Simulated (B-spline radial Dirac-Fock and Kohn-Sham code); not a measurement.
## Pu²⁺: photoemission with 67.3 eV photons

System: Pu²⁺, configuration [Rn] 5f6.

Input of the calculation (task.json; shells as n, l, electrons):

```json
{"items": [{
  "Z": 94,
  "q": 2,
  "cfg": [[1, 0, 2], [2, 0, 2], [2, 1, 6], [3, 0, 2], [3, 1, 6], [3, 2, 10], [4, 0, 2], [4, 1, 6], [4, 2, 10], [4, 3, 14], [5, 0, 2], [5, 1, 6], [5, 2, 10], [5, 3, 6], [6, 0, 2], [6, 1, 6]],
  "A": 244,
  "rrms": 5.8948,
  "do": ["binding", "quiet", "photo", "scan"],
  "hv": [21.22, 67.3, 150, 200, 300, 423.0, 1310.0, 3870.0, 4000, 5414.7, 28200.0, 40000, 59318.2, 74300.0, 103000.0, 152000.0]
}]}
```

Run with: `python xray_run.py task.json out`

Method: Dirac-Hartree-Slater photoionisation with all multipoles and Dirac-Fock thresholds. Computed with an atomic code on a B-spline grid. The asymmetry parameter β is from the dipole term alone. Kinetic energies are from the vacuum level. Open shells are spread statistically over j, without multiplet splitting.

```tsv
subshell	electrons	binding (eV)	kinetic (eV)	σ (kb)	β
O6 (5f5/2)	2.57	18.83	48.47	5310	0.42
O7 (5f7/2)	3.43	17.84	49.46	6900	0.43
P2 (6p1/2)	2	47.86	19.44	1130	1.89
P3 (6p3/2)	4	37.48	29.82	753	1.34
```

Branching ratios of the spin-orbit partners (statistical value in brackets): 5f 1.30 (1.33), 6p 0.67 (2.00).

At such low photon energies correlation between channels can change these cross sections by tens of per cent.
